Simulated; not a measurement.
The californium ion Cf+ inside a hard spherical wall (all orbitals vanish at R), configuration held at [Rn] 5f10 7s1 and not refilled when levels cross. Calculated with a radial shooting solver on a logarithmic mesh with Libxc functionals: scalar-relativistic Kohn-Sham, LDA (Slater exchange, VWN5 correlation), spin-polarised, spherical densities, point nucleus; open shells are filled with parallel spins first (spin-orbit coupling, left out, can overturn this in heavy ions). Eigenvalues in eV for spin up, with the zero of energy where the potential of the charges vanishes at infinity; a dash marks a level that is unbound or too diffuse for the functional's potential to be trusted. A positive occupied level is held by the wall or, in an anion where self-interaction has pushed it up, behind a barrier. The pressure on the wall is -dE/dV.

| R (bohr) | E (hartree) | kinetic (hartree) | e(6s) | e(6p) | e(5f) | e(7s) | e(6d, empty) | e(7p, empty) | pressure (GPa) |
|---|---|---|---|---|---|---|---|---|---|
| free | -32929.6142 | 39984.487 | -64.146 | -31.705 | -11.800 | -10.030 | -7.127 | -5.483 | 0 |
| 20 | -32929.6142 | 39984.487 | -64.146 | -31.705 | -11.800 | -10.030 | -7.127 | -5.483 | < 0.0001 |
| 12 | -32929.6142 | 39984.487 | -64.146 | -31.704 | -11.799 | -10.029 | -7.127 | -5.471 | 0.000167 |
| 10 | -32929.6141 | 39984.489 | -64.137 | -31.696 | -11.791 | -10.021 | -7.117 | -5.402 | 0.00437 |
| 7 | -32929.6065 | 39984.558 | -63.901 | -31.471 | -11.558 | -9.686 | -6.822 | -4.254 | 0.471 |
| 5 | -32929.5173 | 39985.089 | -62.692 | -30.364 | -10.328 | -6.906 | -5.005 | 1.703 | 11.8 |
| 3.5 | -32928.7504 | 39989.052 | -57.591 | -25.486 | -4.714 | 8.877 | 3.586 | 27.115 | 278 |
| 2 | -32910.8880 | 40063.252 | -8.378 | 36.346 | 47.064 | 182.06 | 94.434 | 242.02 | 27400 |

Time and hardware: 8 timed runs behind this took 0.27 to 0.35 s of wall time each (median 0.32 s), on one thread (processor not recorded).
